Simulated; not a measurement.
(Me2Ga-mu-NH2)3 (C₆H₂₄Ga₃N₃), relaxed as a singlet with RKS PBE-D4/def2-SVP, starting from the GFN2-xTB geometry. Force threshold 0.03 eV/Å.

Start:

```xyz
36

Ga    1.672    0.619    1.086
C     3.346   -0.502    0.853
C     1.416    2.268    2.237
N     0.164   -0.663    1.570
Ga   -0.752   -1.943    0.283
C     0.621   -2.979   -0.782
C    -2.321   -2.682    1.349
N    -1.573   -0.570   -0.997
Ga   -0.903    1.332   -1.356
C    -0.807    1.489   -3.383
C    -1.880    2.536   -0.058
N     1.038    1.103   -0.788
H     4.138    0.040    0.326
H     3.759   -0.797    1.822
H     3.139   -1.419    0.295
H     2.246    2.969    2.112
H     1.365    2.028    3.305
H     0.497    2.800    1.970
H    -0.591   -0.070    1.927
H     0.474   -1.209    2.378
H     0.144   -3.698   -1.456
H     1.285   -3.550   -0.126
H     1.244   -2.318   -1.390
H    -2.994   -3.272    0.722
H    -2.919   -1.887    1.809
H    -1.987   -3.343    2.154
H    -2.551   -0.466   -0.713
H    -1.613   -1.035   -1.907
H    -0.323    2.420   -3.695
H    -1.802    1.489   -3.837
H    -0.245    0.664   -3.833
H    -1.893    2.116    0.952
H    -1.414    3.524    0.002
H    -2.920    2.693   -0.364
H     1.542    1.948   -1.073
H     1.398    0.363   -1.396
```

```tsv
step	energy (eV)	largest force component (eV/Å)	SCF passes
1	-168156.8972	0.855	21
2	-168157.0606	0.312	18
3	-168157.0850	0.252	19
4	-168157.1046	0.080	18
5	-168157.1103	0.077	18
6	-168157.1131	0.073	20
7	-168157.1142	0.046	21
8	-168157.1148	0.016	21
```

Force components are those of the run's own axes.

End:

```xyz
36

Ga    1.600    0.593    1.040
C     3.206   -0.585    1.079
C     1.529    2.338    1.997
N     0.004   -0.538    1.597
Ga   -0.779   -1.876    0.281
C     0.685   -2.813   -0.691
C    -2.250   -2.838    1.226
N    -1.642   -0.600   -1.050
Ga   -0.880    1.263   -1.357
C    -0.966    1.624   -3.318
C    -1.710    2.450    0.010
N     1.072    0.937   -0.894
H     4.099   -0.046    0.698
H     3.442   -0.903    2.117
H     3.075   -1.501    0.469
H     2.319    3.026    1.630
H     1.706    2.198    3.084
H     0.553    2.850    1.875
H    -0.751    0.080    1.929
H     0.280   -1.070    2.436
H     0.269   -3.577   -1.379
H     1.363   -3.339    0.012
H     1.313   -2.126   -1.296
H    -2.803   -3.506    0.533
H    -2.986   -2.138    1.675
H    -1.856   -3.475    2.046
H    -2.632   -0.484   -0.789
H    -1.675   -1.087   -1.958
H    -0.466    2.581   -3.577
H    -2.017    1.701   -3.667
H    -0.475    0.823   -3.910
H    -1.709    2.005    1.027
H    -1.176    3.421    0.078
H    -2.764    2.674   -0.256
H     1.597    1.766   -1.213
H     1.429    0.171   -1.484
```

By distances, no bond broke or formed. The bond that changes most is Ga5–C7, from 2.04 to 2.00 Å (atoms count from 1).

No frequencies were taken in this run, so the end may be a saddle point.

It took 22 s on 2 threads of AMD EPYC 7R13 on a shared host and a share (18 GiB) of an NVIDIA H100 80GB HBM3, peak host memory 1 GiB.
